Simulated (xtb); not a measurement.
xtb input (GFN1-xTB):

```bash
xtb mol.xyz --gfn 1 --sp --chrg 1 --uhf 0
```
mol.xyz:
```
4

Ta     0.08377737     0.15091545     0.05662965
O      1.29835533    -0.89852219    -0.45810981
F     -0.82470385    -0.77739098     1.34254634
F     -1.00891733     0.35198536    -1.39466697
```

Output:

```
-----------------------------------------------------------
     |                   =====================                   |
     |                           x T B                           |
     |                   =====================                   |
     |                         S. Grimme                         |
     |          Mulliken Center for Theoretical Chemistry        |
     |                    University of Bonn                     |
      -----------------------------------------------------------

   xtb is free software: you can redistribute it and/or modify it under
   the terms of the GNU Lesser General Public License as published by
   the Free Software Foundation, either version 3 of the License, or
   (at your option) any later version.

   xtb is distributed in the hope that it will be useful,
   but WITHOUT ANY WARRANTY; without even the implied warranty of
   MERCHANTABILITY or FITNESS FOR A PARTICULAR PURPOSE.  See the
   GNU Lesser General Public License for more details.

   Cite this work as:
   * C. Bannwarth, E. Caldeweyher, S. Ehlert, A. Hansen, P. Pracht,
     J. Seibert, S. Spicher, S. Grimme, WIREs Comput. Mol. Sci., 2020, 11,
     e01493. DOI: 10.1002/wcms.1493

   for GFN2-xTB:
   * C. Bannwarth, S. Ehlert and S. Grimme., J. Chem. Theory Comput., 2019,
     15, 1652-1671. DOI: 10.1021/acs.jctc.8b01176
   for GFN1-xTB:
   * S. Grimme, C. Bannwarth, P. Shushkov, J. Chem. Theory Comput., 2017,
     13, 1989-2009. DOI: 10.1021/acs.jctc.7b00118
   for GFN0-xTB:
   * P. Pracht, E. Caldeweyher, S. Ehlert, S. Grimme, ChemRxiv, 2019, preprint.
     DOI: 10.26434/chemrxiv.8326202.v1
   for GFN-FF:
   * S. Spicher and S. Grimme, Angew. Chem. Int. Ed., 2020, 59, 15665-15673.
     DOI: 10.1002/anie.202004239

   for ALPB and GBSA implicit solvation:
   * S. Ehlert, M. Stahn, S. Spicher, S. Grimme, J. Chem. Theory Comput.,
     2021, 17, 4250-4261. DOI: 10.1021/acs.jctc.1c00471

   for ddCOSMO and CPCM-X implicit solvation:
   * M. Stahn, S. Ehlert, S. Grimme, J. Phys. Chem. A,
     2023, XX, XXXX-XXXX. DOI: 10.1021/acs.jpca.3c04382

   for DFT-D4:
   * E. Caldeweyher, C. Bannwarth and S. Grimme, J. Chem. Phys., 2017,
     147, 034112. DOI: 10.1063/1.4993215
   * E. Caldeweyher, S. Ehlert, A. Hansen, H. Neugebauer, S. Spicher,
     C. Bannwarth and S. Grimme, J. Chem. Phys., 2019, 150, 154122.
     DOI: 10.1063/1.5090222
   * E. Caldeweyher, J.-M. Mewes, S. Ehlert and S. Grimme, Phys. Chem. Chem. Phys.
     2020, 22, 8499-8512. DOI: 10.1039/D0CP00502A

   for sTDA-xTB:
   * S. Grimme and C. Bannwarth, J. Chem. Phys., 2016, 145, 054103.
     DOI: 10.1063/1.4959605

   in the mass-spec context:
   * V. Asgeirsson, C. Bauer and S. Grimme, Chem. Sci., 2017, 8, 4879.
     DOI: 10.1039/c7sc00601b
   * J. Koopman and S. Grimme, ACS Omega 2019, 4, 12, 15120-15133.
     DOI: 10.1021/acsomega.9b02011

   for metadynamics refer to:
   * S. Grimme, J. Chem. Theory Comput., 2019, 155, 2847-2862
     DOI: 10.1021/acs.jctc.9b00143

   for SPH calculations refer to:
   * S. Spicher and S. Grimme, J. Chem. Theory Comput., 2021, 17, 1701-1714
     DOI: 10.1021/acs.jctc.0c01306

   for ONIOM refer to:
   * C. Plett, A. Katbashev, S. Ehlert, S. Grimme, M. Bursch,
     Phys. Chem. Chem. Phys., 2023, 25, 17860-17868. DOI: 10.1039/D3CP02178E

   for DIPRO refer to:
   * J. Kohn, N. Gildemeister, S. Grimme, D. Fazzi, A. Hansen,
     J. Chem. Phys., 2023, just accepted.

   for PTB refer to:
   * S. Grimme, M. Mueller, A. Hansen, J. Chem. Phys., 2023, 158, 124111.
     DOI: 10.1063/5.0137838

   with help from (in alphabetical order)
   P. Atkinson, C. Bannwarth, F. Bohle, G. Brandenburg, E. Caldeweyher
   M. Checinski, S. Dohm, S. Ehlert, S. Ehrlich, I. Gerasimov, C. Hölzer
   A. Katbashev, J. Kohn, J. Koopman, C. Lavigne, S. Lehtola, F. März, M. Müller,
   F. Musil, H. Neugebauer, J. Pisarek, C. Plett, P. Pracht, F. Pultar,
   J. Seibert, P. Shushkov, S. Spicher, M. Stahn, M. Steiner, T. Strunk,
   J. Stückrath, T. Rose, and J. Unsleber

   ID    Z sym.   atoms
    1   73 Ta     1
    2    8 O      2
    3    9 F      3, 4

           -------------------------------------------------
          |                Calculation Setup                |
           -------------------------------------------------

           -------------------------------------------------
          |                 G F N 1 - x T B                 |
           -------------------------------------------------

        Reference                      10.1021/acs.jctc.7b00118
      * Hamiltonian:
        H0-scaling (s, p, d)           1.850000    2.250000    2.000000
        zeta-weighting                 0.000000
      * Dispersion:
        s8                             2.400000
        a1                             0.630000
        a2                             5.000000
        s9                             0.000000
      * Repulsion:
        kExp                           1.500000
        rExp                           1.000000
      * Coulomb:
        alpha                          2.000000
        third order                    atomic
        anisotropic                    false
      * Halogen bond correction:
        rad-scale                      1.300000
        damping                        0.440000

          ...................................................
          :                      SETUP                      :
          :.................................................:
          :  # basis functions                  22          :
          :  # atomic orbitals                  21          :
          :  # shells                            9          :
          :  # electrons                        24          :
          :  # halogen bonds                     0          :
          :  max. iterations                   250          :
          :  Hamiltonian                  GFN1-xTB          :
          :  restarted?                      false          :
          :  GBSA solvation                  false          :
          :  PC potential                    false          :
          :  electronic temp.          300.0000000     K    :
          :  accuracy                    1.0000000          :
          :  -> integral cutoff          0.2500000E+02      :
          :  -> integral neglect         0.1000000E-07      :
          :  -> SCF convergence          0.1000000E-05 Eh   :
          :  -> wf. convergence          0.2000000E-04 e    :
          :  Broyden damping             0.4000000          :
          :  net charge                          1          :
          :  unpaired electrons                  0          :
          ...................................................

 iter      E             dE          RMSdq      gap      omega  full diag
   1    -16.4426379 -0.164426E+02  0.114E+01    6.19       0.0  T
   2    -16.5505694 -0.107932E+00  0.456E+00    3.04       1.0  T
   3    -16.5701570 -0.195876E-01  0.351E+00    4.36       1.0  T
   4    -16.5850119 -0.148549E-01  0.143E+00    3.50       1.0  T
   5    -16.5911803 -0.616832E-02  0.207E-01    3.91       1.0  T
   6    -16.5912610 -0.807267E-04  0.661E-02    3.88       1.0  T
   7    -16.5912681 -0.708523E-05  0.208E-02    3.87       2.4  T
   8    -16.5912688 -0.764158E-06  0.530E-04    3.87      94.4  T
   9    -16.5912688 -0.503618E-09  0.494E-06    3.87   10112.4  T
  10    -16.5912688 -0.284217E-13  0.890E-07    3.87   56195.4  T

   *** convergence criteria satisfied after 10 iterations ***

         #    Occupation            Energy/Eh            Energy/eV
      -------------------------------------------------------------
         1        2.0000           -1.0420035             -28.3544
       ...           ...                  ...                  ...
         6        2.0000           -0.7261604             -19.7598
         7        2.0000           -0.7226709             -19.6649
         8        2.0000           -0.7225562             -19.6618
         9        2.0000           -0.7160607             -19.4850
        10        2.0000           -0.7018625             -19.0987
        11        2.0000           -0.6951312             -18.9155
        12        2.0000           -0.6917704             -18.8240 (HOMO)
        13                         -0.5496236             -14.9560 (LUMO)
        14                         -0.5136761             -13.9778
        15                         -0.4953028             -13.4779
        16                         -0.4221662             -11.4877
        17                         -0.4205581             -11.4440
       ...                                ...                  ...
        21                          0.2005641               5.4576
      -------------------------------------------------------------
                  HL-Gap            0.1421468 Eh            3.8680 eV
             Fermi-level           -0.6206970 Eh          -16.8900 eV

 SCC (total)                   0 d,  0 h,  0 min,  0.007 sec
 SCC setup                      ...        0 min,  0.000 sec (  1.961%)
 Dispersion                     ...        0 min,  0.000 sec (  0.493%)
 classical contributions        ...        0 min,  0.000 sec (  0.264%)
 integral evaluation            ...        0 min,  0.002 sec ( 23.167%)
 iterations                     ...        0 min,  0.003 sec ( 35.682%)
 molecular gradient             ...        0 min,  0.003 sec ( 34.799%)
 printout                       ...        0 min,  0.000 sec (  3.263%)

         :::::::::::::::::::::::::::::::::::::::::::::::::::::
         ::                     SUMMARY                     ::
         :::::::::::::::::::::::::::::::::::::::::::::::::::::
         :: total energy             -16.543506948555 Eh    ::
         :: gradient norm              0.058608009922 Eh/a0 ::
         :: HOMO-LUMO gap              3.868011269204 eV    ::
         ::.................................................::
         :: SCC energy               -16.591268840462 Eh    ::
         :: -> electrostatic           0.265071953468 Eh    ::
         :: repulsion energy           0.048442544295 Eh    ::
         :: dispersion energy         -0.000680652388 Eh    ::
         :: halogen bond corr.         0.000000000000 Eh    ::
         :: add. restraining           0.000000000000 Eh    ::
         :: total charge               1.000000000000 e     ::
         :::::::::::::::::::::::::::::::::::::::::::::::::::::

           -------------------------------------------------
          |                Property Printout                |
           -------------------------------------------------

    * Orbital Energies and Occupations

         #    Occupation            Energy/Eh            Energy/eV
      -------------------------------------------------------------
         1        2.0000           -1.0420035             -28.3544
         2        2.0000           -1.0055733             -27.3630
         3        2.0000           -0.9235040             -25.1298
         4        2.0000           -0.7280767             -19.8120
         5        2.0000           -0.7273283             -19.7916
         6        2.0000           -0.7261604             -19.7598
         7        2.0000           -0.7226709             -19.6649
         8        2.0000           -0.7225562             -19.6618
         9        2.0000           -0.7160607             -19.4850
        10        2.0000           -0.7018625             -19.0987
        11        2.0000           -0.6951312             -18.9155
        12        2.0000           -0.6917704             -18.8240 (HOMO)
        13                         -0.5496236             -14.9560 (LUMO)
        14                         -0.5136761             -13.9778
        15                         -0.4953028             -13.4779
        16                         -0.4221662             -11.4877
Note: The following floating-point exceptions are signalling: IEEE_DENORMAL
normal termination of xtb
        17                         -0.4205581             -11.4440
        18                         -0.3002289              -8.1696
        19                         -0.0350594              -0.9540
        20                          0.0298175               0.8114
        21                          0.2005641               5.4576
      -------------------------------------------------------------
                  HL-Gap            0.1421468 Eh            3.8680 eV
             Fermi-level           -0.6206970 Eh          -16.8900 eV

  Mulliken/CM5 charges         n(s)   n(p)   n(d)
     1Ta    2.48285  3.08436   0.451  0.449  1.617
     2O    -0.62439 -0.92595   1.693  4.931  0.000
     3F    -0.42923 -0.57921   1.791  5.638  0.000
     4F    -0.42923 -0.57921   1.791  5.638  0.000

Wiberg/Mayer (AO) data.
largest (>0.10) Wiberg bond orders for each atom

 ---------------------------------------------------------------------------
     #   Z sym  total        # sym  WBO       # sym  WBO       # sym  WBO
 ---------------------------------------------------------------------------
     1  73 Ta   4.108 --     2 O    2.160     4 F    0.974     3 F    0.974
     2   8 O    2.252 --     1 Ta   2.160
     3   9 F    1.042 --     1 Ta   0.974
     4   9 F    1.042 --     1 Ta   0.974
 ---------------------------------------------------------------------------

Topologies differ in total number of bonds
Writing topology from bond orders to xtbtopo.mol

 dipole moment from electron density (au)
     X       Y       Z
   0.1459   3.6028   1.4767  total (Debye):    9.904

           -------------------------------------------------
          | TOTAL ENERGY              -16.543506948555 Eh   |
          | GRADIENT NORM               0.058608009922 Eh/α |
          | HOMO-LUMO GAP               3.868011269204 eV   |
           -------------------------------------------------

------------------------------------------------------------------------
------------------------------------------------------------------------
 total:
 SCF:
```
